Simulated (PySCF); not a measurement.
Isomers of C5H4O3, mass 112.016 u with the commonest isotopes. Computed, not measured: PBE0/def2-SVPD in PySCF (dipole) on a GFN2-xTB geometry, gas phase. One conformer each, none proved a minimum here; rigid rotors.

**Question.** Order these by rotational constant C, largest first.
A. `[CH:1]#[C:2][C:3](=[O:4])[O:5][C:6]([CH3:7])=[O:8]` with C2–C3–O5–C6 180°, C3–O5–C6–C7 180°
B. `[CH2:1]=[CH:2][c:3]1[cH:4][o:5][c:6](=[O:7])[o:8]1` with C1–C2–C3–C4 180°
C. `[CH:1]#[C:2][CH2:3][C:4](=[O:5])[O:6][CH:7]=[O:8]` with C2–C3–C4–O5 -107°, C3–C4–O6–C7 -169°, C4–O6–C7–O8 5°

**Answer.** B (1213 MHz), C (1165 MHz), A (1040 MHz).

**Question.** Order these by radius of gyration √(Σ m r²/M), largest first.
A. `[CH:1]#[C:2][CH2:3][C:4](=[O:5])[O:6][CH:7]=[O:8]` with C2–C3–C4–O5 -107°, C3–C4–O6–C7 -169°, C4–O6–C7–O8 5°
B. `[CH2:1]=[CH:2][c:3]1[cH:4][o:5][c:6](=[O:7])[o:8]1` with C1–C2–C3–C4 180°
C. `[CH:1]#[C:2][C:3](=[O:4])[O:5][C:6]([CH3:7])=[O:8]` with C2–C3–O5–C6 180°, C3–O5–C6–C7 180°

**Answer.** C (2.087 Å), A (2.045 Å), B (1.928 Å).

**Question.** Order these by rotational constant A, largest first.
A. `[CH:1]#[C:2][C:3](=[O:4])[O:5][C:6]([CH3:7])=[O:8]` with C2–C3–O5–C6 180°, C3–O5–C6–C7 180°
B. `[CH2:1]=[CH:2][c:3]1[cH:4][o:5][c:6](=[O:7])[o:8]1` with C1–C2–C3–C4 180°
C. `[CH:1]#[C:2][CH2:3][C:4](=[O:5])[O:6][CH:7]=[O:8]` with C2–C3–C4–O5 -107°, C3–C4–O6–C7 -169°, C4–O6–C7–O8 5°

**Answer.** B (5390 MHz), A (4643 MHz), C (4067 MHz).

| SMILES | point group | Ia (u·Å²) | Ib (u·Å²) | Ic (u·Å²) | κ | μa (D) | μb (D) | μc (D) |
| --- | --- | --- | --- | --- | --- | --- | --- | --- |
| C#CCC(=O)OC=O | C1 | 124.25 | 379.23 | 433.66 | -0.88 | 2.43 | 1.36 | 2.72 |
| C#CC(=O)OC(C)=O | Cs | 108.85 | 380.43 | 486.16 | -0.84 | 0.90 | 4.54 | 0.00 |
| C=Cc1coc(=O)o1 | Cs | 93.76 | 322.81 | 416.57 | -0.83 | 4.02 | 2.68 | 0.00 |

Run times: 3 timed runs behind this (TDDFT PBE0/def2-SVPD; inputs of 12 atoms) took 13 to 23 s of wall time each, on one thread of various AMD EPYC and Intel Xeon processors. The hosts were shared with other jobs, which can slow a run.
